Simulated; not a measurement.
Reactions of CH4AlBrO, SMILES `[CH3][Al]([OH])[Br]`.

Computed with an electronic-structure code on PBE0-D4/def2-TZVP structures; ΔE is electronic, products minus reactants. CCSD(T)/CBS adds triple-zeta CCSD(T) − MP2 to the extrapolated MP2 energy (def2 sets, frozen cores). This one scheme is used for every species. Functionals use def2-TZVPP. def2 core potentials past Kr. For Br, Ga, Se, Sn, Zr outer-core shells are correlated without core-valence functions, which leaves a few kJ/mol of doubt a bond. Scalar relativity is left out up to krypton. Each species was taken in one conformer, which may not be the lowest. Close contacts that the SMILES don't draw, and that count in the energies: O···B 1.68 Å in `BCO`; Ga···O 2.10 Å in `[CH3][Al]([OH])[Se][GaH2]`.

```
                                                                                           reaction  CCSD(T)/CBS(def2) (kJ/mol)
                      `[CH3][Al]([OH])[Br]` + `[F][Sn][SH]` → `[OH][Al]([F])[Br]` + `[CH3][Sn][SH]`                         -41
                                  `[CH3][Al]([OH])[Br]` + propane → `C[CH](C)[Al]([CH3])[Br]` + H₂O                         159
`[CH3][Al]([OH])[Br]` + `[OH][Zr]([OH])([F])[F]` → `[OH][Al]([OH])[Br]` + `[CH3][Zr]([OH])([F])[F]`                          47
                           `[CH3][Al]([OH])[Br]` + `B[CH2][GaH2]` → `[CH3][Al]([GaH2])[Br]` + `BCO`                         247
                                   `[CH3][Al]([OH])[Br]` + `[GaH3]` → `[CH3][Al]([GaH2])[Br]` + H₂O                         110
                          `[CH3][Al]([OH])[Br]` + `[GaH2][SeH]` → `[CH3][Al]([OH])[Se][GaH2]` + HBr                          11
                    `[CH3][Al]([OH])[Br]` + `CO[SiH](F)C#N` → `C[O][Al]([OH])[Br]` + `C[SiH](F)C#N`                           ?
               `[CH3][Al]([OH])[Br]` + `O[SiH2]S[SiH2]Cl` → `[CH3][AlH][Br]` + `O[SiH](O)S[SiH2]Cl`                           ?
                                        `[CH3][Al]([OH])[Br]` + H₂Se → `[CH3][Al]([OH])[SeH]` + HBr                          48
           `[CH3][Al]([OH])[Br]` + `C[SiH](C)O[SiH3]` → `[OH][Al]([Br])[O][SiH3]` + trimethylsilane                           ?
```

Problem. Fill in the missing values. (Best estimate.)

Solution. The calculation gave: `[CH3][Al]([OH])[Br]` + `CO[SiH](F)C#N` → `C[O][Al]([OH])[Br]` + `C[SiH](F)C#N`: -14.5 kJ/mol; `[CH3][Al]([OH])[Br]` + `O[SiH2]S[SiH2]Cl` → `[CH3][AlH][Br]` + `O[SiH](O)S[SiH2]Cl`: +34.9 kJ/mol; `[CH3][Al]([OH])[Br]` + `C[SiH](C)O[SiH3]` → `[OH][Al]([Br])[O][SiH3]` + trimethylsilane: -27.4 kJ/mol.

Largest T1 diagnostic: 0.017, for `[OH][Zr]([OH])([F])[F]`.

Wall times of runs on species here (2 to 16 atoms): PBE0-D4/def2-TZVPP single point (28 runs), 0.2 to 15 s each on 2 to 4 threads, plus one NVIDIA H100 GPU for 3 of the runs; CCSD(T)/def2-TZVPP single point (28 runs), 0.3 s to 3.9 min each on 2 to 4 threads, plus one NVIDIA H100 GPU for 9 of the runs; PBE0-D4/def2-TZVP relaxation (28 runs), 0.8 s to 1.7 min each on 2 to 4 threads, plus one NVIDIA H100 GPU for 7 of the runs; PBE0-D4/def2-TZVP vibrational analysis (26 runs), 0.8 s to 4.1 min each on 2 to 4 threads, plus one NVIDIA H100 GPU for 5 of the runs. They ran on various AMD EPYC, Arm Neoverse and Intel Xeon processors (where recorded). Some hosts and some GPUs were shared, and the program was a development build.
